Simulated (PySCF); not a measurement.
## Computed vibrations of Yb(NC)3

Yb(NC)3 (singlet in the valence; each metal's 4f electrons, 13 of them, lie in its core potential, out of spins and levels). PySCF 2.14.0, RKS PBE0, Yb lcecp-1-SVP with ECP59, N def2-SVP, C def2-SVP; non-relativistic Hamiltonian with scalar-relativistic core potentials where named; density fitting; no spin-orbit coupling. Central differences of gradients.

```xyz
7

Yb    0.0000    0.0000    0.0000
N     2.1500    0.0000    0.0000
C     3.3370    0.0000    0.0000
N    -1.0750    1.8620    0.0000
C    -1.6685    2.8899    0.0000
N    -1.0750   -1.8620    0.0000
C    -1.6685   -2.8899    0.0000
```

Run from Python with OMP_NUM_THREADS=2. Where DIIS fails, smearing, a level shift and second-order steps follow.
It took 2.6 min on 2 threads of Intel(R) Xeon(R) Processor @ 2.50GHz (Skylake/Cascade Lake), with other jobs on the host.

Q: What are the harmonic wavenumbers and infrared intensities?

A: Modes are labelled in D3h; negative numbers are unstable modes, those under 60 cm⁻¹ near the noise; a finer grid moves soft modes by up to 10 cm⁻¹.
```json
{"cm⁻¹": "24", "km/mol": "48.0", "symmetry": "a2''"}
{"cm⁻¹": "56", "km/mol": "9.7", "symmetry": "e'"}
{"cm⁻¹": "56", "km/mol": "9.7", "symmetry": "e'"}
{"cm⁻¹": "126", "km/mol": "0.0", "symmetry": "e''"}
{"cm⁻¹": "126", "km/mol": "0.0", "symmetry": "e''"}
{"cm⁻¹": "126", "km/mol": "8.6", "symmetry": "a2''"}
{"cm⁻¹": "134", "km/mol": "0.0", "symmetry": "a2'"}
{"cm⁻¹": "187", "km/mol": "1.6", "symmetry": "e'"}
{"cm⁻¹": "187", "km/mol": "1.6", "symmetry": "e'"}
{"cm⁻¹": "419", "km/mol": "0.0", "symmetry": "a1'"}
{"cm⁻¹": "430", "km/mol": "180.0", "symmetry": "e'"}
{"cm⁻¹": "430", "km/mol": "180.0", "symmetry": "e'"}
{"cm⁻¹": "2135", "km/mol": "736.7", "symmetry": "e'"}
{"cm⁻¹": "2135", "km/mol": "736.7", "symmetry": "e'"}
{"cm⁻¹": "2157", "km/mol": "0.0", "symmetry": "a1'"}
```

Q: Is this a minimum?

A: Yes, within the noise of the softest modes. Ideal gas at 298.15 K and 1 bar: S = 435.4 J/(mol K), Cp = 123.7 J/(mol K), H − H(0 K) = 29.0 kJ/mol (rigid rotor, harmonic modes, spin degeneracy alone, that of the 4f electrons in the core included; the modes under 60 cm⁻¹ make these uncertain).

An lcecp potential fixes the number of 4f electrons, so in runs with it no electron can move into or out of that shell.
